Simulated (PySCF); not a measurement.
Members of one series of related molecules.

All values: wB97X-D/def2-SVPD (PySCF) at PBE0-D3(BJ)/def2-SVP geometries, gas phase, one conformer each. Core orbitals are frozen in the response; Δα² is half the sum of the squared differences of the principal polarisabilities. The calculation is non-relativistic, for germanium too.

**Question.** Rank by dipole moment, lowest first.
A. `[GeH3:1][GeH2:2][GeH2:3][CH:4]1[CH2:5][CH2:6][CH2:7]1` with Ge1–Ge2–Ge3–C4 65°, Ge2–Ge3–C4–C5 52°, Ge3–C4–C5–C6 -102°, C4–C5–C6–C7 -15°, C5–C6–C7–C4 15°, Ge3–C4–C7–C6 102°
B. `[CH3:1][C:2]([CH3:3])([CH3:4])[GeH2:5][GeH2:6][GeH3:7]` with C2–Ge5–Ge6–Ge7 46°
C. `[N:1]#[C:2][GeH2:3][GeH2:4][GeH3:5]` with C2–Ge3–Ge4–Ge5 50°
D. `[F:1][C:2]([F:3])([F:4])[C:5]([F:6])([F:7])[GeH2:8][GeH2:9][GeH3:10]` with C2–C5–Ge8–Ge9 63°, C5–Ge8–Ge9–Ge10 41°
E. `[CH3:1][O:2][CH2:3][GeH2:4][GeH2:5][GeH3:6]` with C1–O2–C3–Ge4 178°, O2–C3–Ge4–Ge5 -12°, C3–Ge4–Ge5–Ge6 -42°

**Answer.** B (0.97 D), A (1.13 D), E (1.89 D), D (2.22 D), C (4.00 D).

All values together:

```
                             SMILES    formula  μ (D)  HOMO (eV)  LUMO (eV)  α (Å³)  Δα (Å³)  electrons  α per electron (Å³)  ΔSCF removal energy (eV)
       C[C](C)(C)[GeH2][GeH2][GeH3]   C4H16Ge3   0.97      -9.18       1.38   22.44     6.10        136                0.165                      9.15
        [GeH3][GeH2][GeH2][CH]1CCC1   C4H14Ge3   1.13      -9.24       1.44   21.39     4.63        134                0.160                      9.25
          CO[CH2][GeH2][GeH2][GeH3]  C2H12Ge3O   1.89      -9.17       1.42   19.39     4.71        128                0.151                      9.22
            N#[C][GeH2][GeH2][GeH3]    CH7Ge3N   4.00      -9.96       0.87   16.88     4.53        116                0.146                     10.08
FC(F)(F)[C](F)(F)[GeH2][GeH2][GeH3]  C2H7F5Ge3   2.22      -9.86       1.04   18.74     4.66        160                0.117                      9.95
```

Conformers: `[CH3:1][C:2]([CH3:3])([CH3:4])[GeH2:5][GeH2:6][GeH3:7]` with C2–Ge5–Ge6–Ge7 46°; `[GeH3:1][GeH2:2][GeH2:3][CH:4]1[CH2:5][CH2:6][CH2:7]1` with Ge1–Ge2–Ge3–C4 65°, Ge2–Ge3–C4–C5 52°, Ge3–C4–C5–C6 -102°, C4–C5–C6–C7 -15°, C5–C6–C7–C4 15°, Ge3–C4–C7–C6 102°; `[CH3:1][O:2][CH2:3][GeH2:4][GeH2:5][GeH3:6]` with C1–O2–C3–Ge4 178°, O2–C3–Ge4–Ge5 -12°, C3–Ge4–Ge5–Ge6 -42°; `[N:1]#[C:2][GeH2:3][GeH2:4][GeH3:5]` with C2–Ge3–Ge4–Ge5 50°; `[F:1][C:2]([F:3])([F:4])[C:5]([F:6])([F:7])[GeH2:8][GeH2:9][GeH3:10]` with C2–C5–Ge8–Ge9 63°, C5–Ge8–Ge9–Ge10 41°.

**Question.** By how much does the ΔSCF value exceed −ε(HOMO) over the species that have both?

**Answer.** By -0.03 to 0.11 eV, 0.05 eV on average, over 5 species.

Time and hardware: 5 timed runs behind this (TDDFT wB97X-D/def2-SVPD; inputs of 12 to 23 atoms) took 2.4 to 18 min of wall time each (median 12 min), on one thread of Arm Neoverse N1 or Arm Neoverse V2. The hosts were shared, so the times are rough.
